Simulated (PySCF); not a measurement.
Isomers of C4H11NSi, mass 101.066 u with the commonest isotopes. Level of theory: wB97X-D/def2-SVPD in PySCF (dipole) on a GFN2-xTB geometry, gas phase. One conformer each, none proved a minimum here; rigid rotors.

Question: Order these by out-of-plane moment Σ m c² = (Ia + Ib − Ic)/2, smallest first.
A. `[CH3:1]/[CH:2]=[CH:3]/[SiH2:4][NH:5][CH3:6]` with C2–C3–Si4–N5 -18°, C3–Si4–N5–C6 177°
B. `[CH2:1]=[CH:2][CH2:3][N:4]([CH3:5])[SiH3:6]` with C1–C2–C3–N4 -130°, C2–C3–N4–C5 68°
C. `[CH3:1][Si@H:2]1[CH2:3][CH2:4][CH2:5][NH:6]1` with C1–Si2–C3–C4 103°, Si2–C3–C4–C5 33°, C3–C4–C5–N6 -44°, C4–C5–N6–Si2 36°
D. `[CH3:1][NH:2][C@@H:3]1[CH2:4][CH2:5][SiH2:6]1` with C1–N2–C3–C4 -177°, N2–C3–C4–C5 -103°, C3–C4–C5–Si6 -10°, C4–C5–Si6–C3 8°, N2–C3–Si6–C5 106°

Answer: A (7.06 u·Å²), B (15.89 u·Å²), D (19.37 u·Å²), C (28.38 u·Å²).

Question: Order these by rotational constant A, smallest first.
A. `[CH2:1]=[CH:2][CH2:3][N:4]([CH3:5])[SiH3:6]` with C1–C2–C3–N4 -130°, C2–C3–N4–C5 68°
B. `[CH3:1][NH:2][C@@H:3]1[CH2:4][CH2:5][SiH2:6]1` with C1–N2–C3–C4 -177°, N2–C3–C4–C5 -103°, C3–C4–C5–Si6 -10°, C4–C5–Si6–C3 8°, N2–C3–Si6–C5 106°
C. `[CH3:1]/[CH:2]=[CH:3]/[SiH2:4][NH:5][CH3:6]` with C2–C3–Si4–N5 -18°, C3–Si4–N5–C6 177°

Answer: B (4772 MHz), A (6395 MHz), C (6597 MHz).

Question: Order these by rotational constant B, smallest first.
A. `[CH3:1]/[CH:2]=[CH:3]/[SiH2:4][NH:5][CH3:6]` with C2–C3–Si4–N5 -18°, C3–Si4–N5–C6 177°
B. `[CH3:1][NH:2][C@@H:3]1[CH2:4][CH2:5][SiH2:6]1` with C1–N2–C3–C4 -177°, N2–C3–C4–C5 -103°, C3–C4–C5–Si6 -10°, C4–C5–Si6–C3 8°, N2–C3–Si6–C5 106°
C. `[CH3:1][Si@H:2]1[CH2:3][CH2:4][CH2:5][NH:6]1` with C1–Si2–C3–C4 103°, Si2–C3–C4–C5 33°, C3–C4–C5–N6 -44°, C4–C5–N6–Si2 36°
D. `[CH2:1]=[CH:2][CH2:3][N:4]([CH3:5])[SiH3:6]` with C1–C2–C3–N4 -130°, C2–C3–N4–C5 68°

Answer: A (1229 MHz), D (1456 MHz), B (2142 MHz), C (2270 MHz).

```
            SMILES  point group  Ia (u·Å²)  Ib (u·Å²)  Ic (u·Å²)      κ  μa (D)  μb (D)  μc (D)
CN[C@@H]1CC[SiH2]1           C1     105.90     235.92     303.07  -0.69    0.39    0.60    0.64
    C/C=C/[SiH2]NC           C1      76.61     411.21     473.69  -0.94    0.42    1.05    0.57
    C=CCN(C)[SiH3]           C1      79.02     347.06     394.30  -0.93    0.52    0.33    0.28
     C[Si@H]1CCCN1           C1     103.78     222.62     269.63  -0.74    0.29    0.33    0.04
```

Time and hardware: 4 timed runs behind this (TDDFT wB97X-D/def2-SVPD; inputs of 17 atoms) took 28 s to 1.7 min of wall time each, on one thread of AMD EPYC or Arm Neoverse V2 (where recorded). Some hosts were shared with other jobs.
